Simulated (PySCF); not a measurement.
Spectrum to structure. The calculation used PySCF, TDDFT wB97X-D/def2-SVPD, vertical, gas phase, core orbitals frozen in the response. Geometries: GFN2-xTB, one conformer each.

```json
{"state": "S1", "λ (nm)": "203.5", "f": "0.017"}
{"state": "S2", "λ (nm)": "183.9", "f": "0.0009"}
{"state": "S3", "λ (nm)": "181.5", "f": "0.027"}
{"state": "S4", "λ (nm)": "168.9", "f": "0.081"}
{"state": "S5", "λ (nm)": "163.8", "f": "0.0011"}
{"state": "S6", "λ (nm)": "161.0", "f": "0.020"}
{"state": "S7", "λ (nm)": "157.5", "f": "0.015"}
{"state": "S8", "λ (nm)": "157.1", "f": "0.015"}
```

Triplets computed (Tamm–Dancoff): 5.49, 6.10, 6.47 eV.

Task: Which candidate is it? All have the formula CH12OSi4.
A. `C([SiH3])[SiH2][SiH2]O[SiH3]`
B. `CO[Si@@H]([SiH3])[SiH2][SiH3]`
C. `[SiH3][SiH2][SiH2]C[SiH2]O`

Result: A. Its S1 lies at 6.09 eV; the nearest of the others has S1 at 5.51 eV. S1 is HOMO→LUMO (93%). Löwdin shares by element: HOMO silicon 43% or more, oxygen 23%, carbon 8% (atoms not listed hold the other 27%); LUMO silicon 55% or more, oxygen 6% (atoms not listed hold the other 39%). At the same level the other candidates give, for their lowest levels:
- `CO[Si@@H]([SiH3])[SiH2][SiH3]`: 225 nm (f 0.093); 209 nm (f 0.078); 189 nm (f 0.140); 180 nm (f 0.129); 177 nm (f 0.011); T1 4.91 eV; HOMO -9.47, LUMO 0.43 eV
- `O[SiH2]C[SiH2][SiH2][SiH3]`: 183 nm (f 0.005); 180 nm (f 0.192); 170 nm (f 0.009); 169 nm (f 0.011); 167 nm (f 0.021); T1 5.97 eV; HOMO -9.98, LUMO 1.12 eV

Shape of the structure used: `[SiH3:1][CH2:2][SiH2:3][SiH2:4][O:5][SiH3:6]`: Si1–C2–Si3–Si4 -70°, C2–Si3–Si4–O5 140°, Si3–Si4–O5–Si6 -25°.

Time and hardware: 3 timed runs behind this (TDDFT wB97X-D/def2-SVPD; inputs of 18 atoms) took 60 s to 1.7 min of wall time each, on one thread of various Arm Neoverse and Intel Xeon processors. The hosts were shared, so the times are rough.
